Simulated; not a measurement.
The Ga1–F4 bond of FGaH2 (SMILES [F][GaH2]) is stretched (multiplicity 1, the rest rigid).
Geometry at rest (charge 0, multiplicity 1):
```xyz
4

Ga    -0.153    -0.298     0.099
H      0.624    -1.058     1.213
H     -1.476    -0.603    -0.662
F      0.622     1.212    -0.403
```

Correlated levels freeze the cores. Filled d and f shells under p-block atoms count as core.

The values were computed with an electronic-structure code.

Energies above the point at 1.770 Å (the B3LYP-D3(BJ) bond length), FIC-MRCISD+Q on CASSCF(6,4)/cc-pVDZ (kcal/mol): 14.74 at 1.593 Å; 6.56 at 1.947 Å; 125.63 at 5.665 Å.

Take the last value as the depth D of a Morse curve D(1 − e^(−a(R − R₀)))², fit a and R₀ to the two near points, and test it at 2.390 and 3.098 Å.


With D = 125.6, both near points (counted from the curve's value at 1.770 Å) are met by a = 1.57 Å⁻¹ and R₀ = 1.781 Å, so k = 2Da² = 618 kcal/(mol Å²). The curve then gives 47.5 and 95.7 kcal/mol; the level itself gives 47.0 and 101.8, so Morse is off by 0.4 and -6.1.

Doubts at one or more of the structures used: active orbitals that take no part (FIC-MRCISD+Q on CASSCF(6,4)/cc-pVDZ). The active space also doesn't hold the same kinds of orbitals all along the curve: their symmetries differ between 1.770, 3.098 and 5.665 Å. Energies at different lengths are thus not strictly alike, and the small miss at 2.390 Å shouldn't be read as a property of the bond.
